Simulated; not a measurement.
Reactions of CH8O3Si2, SMILES `C[SiH](O)O[SiH2]O`.

Gas-phase electronic energies from the program, PBE0-D4/def2-TZVP geometries. CBS: MP2 limit from def2 TZ/QZ plus the TZ coupled-cluster correction, frozen cores. This one scheme is used for every species. DFT in def2-TZVPP. For Ga, Ge outer-core shells are correlated without core-valence functions, which leaves a few kJ/mol of doubt a bond. Scalar relativity is left out up to krypton. Each species was taken in one conformer, which may not be the lowest.

```csv
reaction,r2SCAN-D4 (kJ/mol),PBE-D4 (kJ/mol),CCSD(T)/CBS(def2) (kJ/mol)
`C[SiH](O)O[SiH2]O` + `C[Si](O)(O)O` → `C[SiH](O)O[Si](C)(O)O` + `O[SiH2]O`,3,2,2
`C[SiH](O)O[SiH2]O` + `C[SiH2]N` → `C[SiH2]N[SiH2]O` + `C[SiH](O)O`,53,46,52
`C[SiH](O)O[SiH2]O` + `C[NH][GeH3]` → `C[N]([GeH3])[SiH2]O` + `C[SiH](O)O`,56,47,53
`C[SiH](O)O[SiH2]O` + NH₃ → `C[SiH](N)O` + `O[SiH2]O`,70,64,70
`C[SiH](O)O[SiH2]O` + `[SiH3]S` → `O[SiH2]S[SiH3]` + `C[SiH](O)O`,52,40,55
`C[SiH](O)O[SiH2]O` + `[SiH3][SiH2]Cl` → `O[SiH2][SiH]([SiH3])Cl` + `C[SiH](O)O`,128,105,133
`C[SiH](O)O[SiH2]O` + `O[SiH](O)O` → `C[SiH](O)O[SiH](O)O` + `O[SiH2]O`,-4,-4,-5
`C[SiH](O)O[SiH2]O` + `[CH3][Ga]1[CH2][S]1` → `O[SiH2][Ga]1[CH2][S]1` + `CO[SiH](C)O`,195,174,205
`C[SiH](O)O[SiH2]O` + `O[SiH](O)O` → `O[SiH2]O[SiH](O)O` + `C[SiH](O)O`,0,0,-1
`C[SiH](O)O[SiH2]O` + `C=C[SiH](O)O` → `C=C[Si@@H](O)O[Si@@H](C)O` + `O[SiH2]O`,0,-1,0
```

Largest T1 diagnostic: 0.015, for `O[SiH2][Ga]1[CH2][S]1`.

Wall-clock times of runs on species here (4 to 18 atoms): PBE-D4/def2-TZVPP single point (23 runs), 0.95 to 16 s each on 2 to 4 threads, plus one NVIDIA H100 GPU for 8 of the runs; PBE0-D4/def2-TZVP vibrational analysis (13 runs), 7.5 s to 4.1 min each on 2 to 4 threads. They ran on various AMD EPYC and Arm Neoverse processors (where recorded). Some hosts and some GPUs were shared, so the times are rough. The program was a development build.
